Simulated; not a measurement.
C3H8GaN (`C=CN[CH2][GaH2]`). The species carries charge 0 and has multiplicity 1. Correlated methods include outer-core shells of Ga, which these sets cover unevenly. Scalar relativity is left out up to krypton.

```csv
atom,x (Å),y (Å),z (Å)
C1,-0.622,-0.502,-1.197
C2,-0.512,-1.234,-0.020
N3,0.373,-0.907,0.902
C4,1.096,0.340,0.751
Ga5,-0.341,1.503,-0.177
H6,0.295,-0.223,-1.712
H7,-1.446,-0.746,-1.856
H8,-1.204,-2.032,0.236
H9,0.410,-1.431,1.760
H10,1.451,0.668,1.727
H11,1.965,0.213,0.094
H12,-1.584,1.800,0.757
H13,0.120,2.550,-1.265
```

Question: Give the diagnostics of a CCSD(T)/def2-TZVPP run (frozen core, the Gaussian-basis code of the program). (An estimate is asked.)

Answer: The calculation gave: T1 = 0.0149, largest single amplitude 0.029, largest double 0.024, (T) share of the correlation energy 4.3 %, 10 CCSD cycles. The RHF solution is stable towards an unrestricted one. T1 lies under the customary mark of 0.02 for closed shells.
